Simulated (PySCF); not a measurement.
**Basis set benchmark on one molecule**

Molecule: SMILES Cc1pncc(C)c1, C6H8NP.

Atom-mapped SMILES (the numbers label the heavy atoms): `[CH3:1][c:2]1[cH:3][n:4][p:5][c:6]([CH3:7])[cH:8]1` (H(Xn): hydrogen on atom n).

Geometry PBE0-D3(BJ)/def2-SVP throughout; GIAO in PySCF 2.14.0 with density-fitted response routines, gas phase, one conformer, non-relativistic; equivalent atoms averaged; functional PBE0.

Reference values (measured; solution; Yu. Yu. Rusakov, I. L. Rusakova, Phys. Chem. Chem. Phys. 2023, supporting information (pecS-n basis sets for 31P)): δ(P5) = 263.3 ppm vs 85 % H3PO4. Computed shifts are taken against H3PO4, calculated as an isolated molecule at each level.

Q: How do the basis sets STO-3G, 6-31G, 6-31G*, 6-311+G(2d,p) perform against the reference? Times are CPU seconds on 1 thread of an Intel Xeon Platinum 8375C, shared host.

A: 
```
    basis set  functions     P5  abs. error P  core-s
       STO-3G         52  352.6          89.3     5.3
        6-31G         92  228.9          34.4      11
       6-31G*        132  255.3           8.0      15
6-311+G(2d,p)        272  270.8           7.5      43
```

For ³¹P the closest is 6-311+G(2d,p) (7.5 ppm) and the furthest STO-3G (89.3 ppm). Where a smaller basis beats a larger one, errors probably cancel. One molecule is a small sample, and vibrational and solvent effects are absent from the calculation.

A small basis that lands close on one nucleus may do so by chance; judge by the trend and by all nuclei.
